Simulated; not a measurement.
The numbers below are computed, except where a source is named.
Po+, 83 electrons, occupied as [Hg] 6p3. Level of theory: scalar-relativistic Kohn-Sham, LB94 model potential, spin-polarised, spherical densities, finite nucleus; open shells are filled with parallel spins first (spin-orbit coupling, left out, can overturn this in heavy ions); Fermi nuclear charge, rms radius 5.5628 fm (a radial shooting solver on a logarithmic mesh with Libxc functionals).

Radial electron density D(r) = 4 pi r^2 rho(r):

r (bohr),D(r) (e/bohr),spin D(r)
0.003162,59.59,0.0000404
0.004285,79.57,0.000266
0.005808,99.46,0.000891
0.007871,114.1,0.00244
0.01067,118.3,0.00590
0.01446,111.6,0.0127
0.01959,104.8,0.0237
0.02634,114.5,0.0355
0.0357,143.3,0.0391
0.04838,160.8,0.0233
0.06557,141.8,0.00656
0.08887,126.5,0.0380
0.1204,147.9,0.0833
0.1632,135.3,0.0262
0.2212,90.06,0.0326
0.2974,97.78,0.175
0.4031,91.89,0.0468
0.5463,47.41,0.109
0.7404,29.54,0.423
1.003,21.96,0.107
1.36,11.15,0.274
1.843,5.131,1.25
2.498,2.441,1.42
3.358,0.8767,0.715
4.551,0.1594,0.149
6.168,0.01077,0.0106
8.36,0.0001871,0.000187

D(r) has 4 maxima, at r = 0.0102, 0.0480, 0.134, 0.338 bohr, and minima at 0.0199, 0.0854, 0.242 bohr, inside which lie 1.87, 10.98, 30.16 electrons.

The calculation behind this took 1.8 s of wall time on one thread (processor not recorded).
